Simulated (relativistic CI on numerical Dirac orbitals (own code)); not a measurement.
## Og¹¹⁷⁺: sensitivity of the levels to the model

Base calculation: Dirac-Coulomb-Breit CI, separate exchange-only KLI orbitals for each configuration, model QED.

Configuration list: 1s, 2s, 2p, 3s, 3p, 3d, 4s, 4p, 4d, 4f, 5s, 5p, 5d, 5f, 5g, 6s, 6p, 6d. Levels of other configurations are missing.

Variants: (1) QED terms removed; (2) non-relativistic limit. Shifts of the energy above 1s ²S1/2, in eV, for the lowest level and the first level of each name with at least 55 % of one term (blank where a level changes its place among those of its configuration and J or its character, or is not in the variant):

```tsv
Level	Base	Δ(1)	Δ(2)
1s ²S1/2	0	0	0
2p ²P°1/2	180154	+549	-38116
2s ²S1/2	180881	+471	-38837
2p ²P°3/2	197317	+570	-55279
3p ²P°1/2	219479	+595	-51129
3s ²S1/2	219685	+570	-51334
3d ²D3/2	224569	+607	-56219
3p ²P°3/2	224579	+597	-56230
3d ²D5/2	225566	+605	-57216
4p ²P°1/2	232377	+603	-54818
4s ²S1/2	232459	+593	-54899
4d ²D3/2	234464	+607	-56905
4p ²P°3/2	234468	+603	-56909
4f ²F°5/2	234890	+608	-57331
4d ²D5/2	234891	+607	-57333
4f ²F°7/2	235085	+608	-57526
5p ²P°1/2	238012	+605	-56191
5s ²S1/2	238052	+601	-56231
5d ²D3/2	239053	+608	-57232
5p ²P°3/2	239055	+606	-57234
5f ²F°5/2	239272	+608	-57450
5d ²D5/2	239273	+607	-57451
```

Timing: 3 timed runs behind this needed 0.26 to 2.4 s of wall time each, on one thread (processor not recorded).
